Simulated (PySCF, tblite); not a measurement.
Isomers of C5H8P2Si, one GFN2-xTB conformer each. Single-point energies are computed at PBE0/pcSseg-1 (PySCF, gas phase, no added dispersion term), electronic only.

Question: Rank them by PBE0/pcSseg-1 energy, lowest first (kJ/mol).
A. `CC1=PC([SiH3])=PC=C1`
B. `Cc1cpcpc1[SiH3]`
C. `c1pc(C)c(pc1)[SiH3]`

Answer: A (0.0), B (8.7), C (21.0).

Neighbours about 10 kJ/mol apart or less (Cc1ccpc([SiH3])p1 and Cc1cpcpc1[SiH3]) can change places with a better method, another conformer or zero-point energy. GFN2-xTB itself gives, in the same order: 10.3, 0.0, 2.2. GFN2-xTB puts Cc1cpcpc1[SiH3] lowest instead; measured from each level's own lowest isomer, the values differ by up to 18.8 kJ/mol (Cc1pccpc1[SiH3]: 2.2 against 21.0).

Question: Which frontier levels, dipoles and rotational constants go with these structures?

Answer: 
```csv
SMILES,"HOMO (eV, PBE0/pcSseg-1)",LUMO (eV),dipole (D),"A, B, C (MHz)"
Cc1ccpc([SiH3])p1,-7.12,-2.03,2.28,"1985, 956.0, 652.7"
Cc1cpcpc1[SiH3],-7.32,-2.21,1.74,"1993, 973.3, 661.6"
Cc1pccpc1[SiH3],-6.99,-2.39,0.46,"1737, 1116, 687.6"
```

Question: What happens when harmonic zero-point energies from GFN2-xTB frequencies are added?

Answer: 
```tsv
SMILES	ZPE (kJ/mol)	electronic (kJ/mol)	with ZPE (kJ/mol)
Cc1ccpc([SiH3])p1	280.2	0.0	0.0
Cc1cpcpc1[SiH3]	281.6	8.7	10.1
Cc1pccpc1[SiH3]	280.9	21.0	21.6
```

The zero-point energies span 1.4 kJ/mol. The order is unchanged.

Wall times with 16 atoms in the input, where recorded: PBE0/pcSseg-1 NMR shielding in PySCF (3 runs), 31 to 97 s each. They ran on one thread of Arm Neoverse V1 (where recorded). Some hosts were shared with other jobs.
